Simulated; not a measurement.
Consider the substitution at a C–C bond: `CC(C)=CC(C)(C)C` + `[CH3][Cd][OH]` → `[CH3][Cd][O]C(C)(C)C` + `C=C(C)C`.

Gas-phase electronic energies from the program, PBE0-D4/def2-TZVP geometries. CBS: MP2 limit from def2 TZ/QZ plus the TZ coupled-cluster correction, frozen cores. This one scheme is used for every species. DFT in def2-TZVPP. B3LYP here is the variant with VWN-RPA as its local correlation; programs differ in this. HSE06 is defined as in plane-wave codes. def2 core potentials past Kr. For Cd outer-core shells are correlated without core-valence functions, which leaves a few kJ/mol of doubt a bond. Each species was taken in one conformer, which may not be the lowest.

`CC(C)=CC(C)(C)C`:

Cartesian coordinates in Å:
```
C -1.214 1.649 -0.822
C -1.200 0.153 -0.893
C -2.292 -0.416 -1.747
C -0.333 -0.658 -0.286
C 0.845 -0.345 0.617
C 0.397 0.364 1.899
C 1.490 -1.674 1.017
C 1.903 0.490 -0.109
H -0.433 2.068 -0.194
H -1.105 2.075 -1.826
H -2.179 1.999 -0.441
H -3.278 -0.117 -1.372
H -2.255 -1.505 -1.782
H -2.224 -0.037 -2.773
H -0.487 -1.723 -0.459
H 1.251 0.521 2.564
H -0.342 -0.239 2.433
H -0.054 1.336 1.698
H 2.349 -1.507 1.672
H 1.838 -2.220 0.136
H 0.778 -2.310 1.549
H 2.240 -0.020 -1.015
H 1.529 1.472 -0.402
H 2.773 0.644 0.537
```

`[CH3][Cd][OH]`:

```xyz
7

C     0.804   -0.820    0.737
Cd   -0.372    0.382   -0.497
O    -1.430    1.467   -1.764
H     0.485   -1.860    0.659
H     0.707   -0.496    1.773
H     1.851   -0.746    0.440
H    -2.044    2.074   -1.348
```

`[CH3][Cd][O]C(C)(C)C`:

Cartesian coordinates in Å:
```
C 1.719 -2.788 -2.272
Cd 0.726 -1.118 -1.508
O -0.238 0.518 -0.940
C -0.496 0.832 0.402
C -1.255 2.156 0.402
C 0.810 0.988 1.177
C -1.354 -0.252 1.051
H 1.690 -3.601 -1.545
H 1.237 -3.120 -3.193
H 2.759 -2.540 -2.485
H -1.501 2.480 1.417
H -0.650 2.928 -0.076
H -2.182 2.051 -0.166
H 1.443 1.735 0.693
H 0.640 1.295 2.213
H 1.357 0.038 1.199
H -2.272 -0.395 0.476
H -1.624 -0.002 2.081
H -0.812 -1.205 1.075
```

`C=C(C)C`:

Z-matrix (Å, degrees):
```
C
C 1 1.496
H 1 1.095 2 110.8
H 1 1.091 2 111.9 3 -121.0
H 1 1.095 2 110.8 3 117.9
C 2 1.496 1 115.7 3 -58.8
C 2 1.329 1 122.2 3 121.2
H 6 1.095 2 110.8 1 59.4
H 6 1.095 2 110.8 1 -58.6
H 6 1.091 2 111.8 1 -179.6
H 7 1.085 2 121.4 1 180.0
H 7 1.085 2 121.4 1 -0.0
```

| level | ΔE (kJ/mol) | difference from CCSD(T)/CBS |
| --- | --- | --- |
| LDA (SPW92) | 14.2 | -2.7 |
| PBE-D4 | 12.3 | -4.6 |
| revPBE-D4 | 14.3 | -2.6 |
| BLYP-D4 | 6.8 | -10.1 |
| r2SCAN-D4 | 5.8 | -11.1 |
| B97M-V | 5.3 | -11.6 |
| PBE0-D4 | 13.5 | -3.4 |
| B3LYP-D4 | 7.6 | -9.3 |
| r2SCANh-D4 | 7.1 | -9.8 |
| r2SCAN0-D4 | 8.9 | -8.0 |
| BHLYP-D4 | 5.5 | -11.4 |
| CAM-B3LYP-D4 | 7.2 | -9.7 |
| ωB97X-V | 9.5 | -7.4 |
| ωB97M-V | 11.5 | -5.4 |
| B2PLYP | 7.6 | -9.3 |
| PBE-QIDH | 14.8 | -2.1 |
| PBE | 7.9 | -9.0 |
| revPBE | 4.3 | -12.6 |
| BLYP | -0.9 | -17.8 |
| r2SCAN | 3.7 | -13.2 |
| PBE0 | 9.5 | -7.4 |
| B3LYP | 1.6 | -15.3 |
| r2SCANh | 5.0 | -11.9 |
| r2SCAN0 | 6.7 | -10.2 |
| HSE06 | 9.4 | -7.5 |
| CAM-B3LYP | 3.2 | -13.7 |
| LC-ωPBE | 10.4 | -6.5 |
| RPA@PBE/def2-TZVPP | 10.0 | -6.9 |
| CCSD/def2-SVP | -6.6 | -23.5 |
| CCSD(T)/def2-SVP | -5.8 | -22.7 |
| HF/def2-TZVPP | -7.9 | -24.8 |
| MP2/def2-TZVPP | 22.8 | 5.9 |
| CCSD/def2-TZVPP | 11.7 | -5.2 |
| CCSD(T)/def2-TZVPP | 12.8 | -4.1 |
| HF/def2-QZVPP | -6.7 | -23.6 |
| MP2/def2-QZVPP | 25.6 | 8.7 |
| SCS-MP2/def2-QZVPP | 19.4 | 2.5 |
| HF/CBS(def2) | -6.5 | -23.4 |
| MP2/CBS(def2) | 26.9 | 10.0 |
| CCSD/CBS(def2) | 15.7 | -1.2 |
| CCSD(T)/CBS | 16.9 | 0 |

Largest T1 diagnostic among the species: 0.014.

At CCSD(T), def2-SVP lies −22.7 kJ/mol from the extrapolated value and def2-TZVPP −4.1 kJ/mol. From r2SCAN to r2SCAN0 (25 % exact exchange), in def2-TZVPP and without D4, ΔE moves by +3.0 kJ/mol. Leaving LDA and LC-ωPBE aside and taking each functional with its dispersion term where it has one, the values spread over 9.4 kJ/mol, from B97M-V to PBE-QIDH. LDA lies +6.3 kJ/mol from PBE without D4.

CCSD(T)/CBS has its own doubt, a few kJ/mol and more with outer-core shells, so smaller differences from it don't rank the levels.

Wall-clock times of runs on species here (7 to 24 atoms): BHLYP-D4/def2-TZVPP single point (4 runs), 1.2 to 20 s each on 2 to 5 threads, plus one NVIDIA H100 GPU for 2 of the runs; CCSD(T)/def2-SVP single point (4 runs), 2.5 to 19 s each on 2 to 5 threads, plus one NVIDIA H100 GPU for 2 of the runs; r2SCAN0-D4/def2-TZVPP single point (4 runs), 2.5 to 19 s each on 2 to 5 threads, plus one NVIDIA H100 GPU for 2 of the runs; wB97X-V/def2-TZVPP single point (4 runs), 3.9 to 23 s each on 2 to 5 threads, plus one NVIDIA H100 GPU for 2 of the runs; MP2/def2-QZVPP single point (3 runs), 6.5 to 26 s each on 2 to 5 threads, plus one NVIDIA H100 GPU for 2 of the runs; PBE0-D4/def2-TZVP vibrational analysis (2 runs), 28 to 95 s each on 4 threads. They ran on various AMD EPYC and Arm Neoverse processors. The hosts and some GPUs were shared with other jobs. The program was a development build.
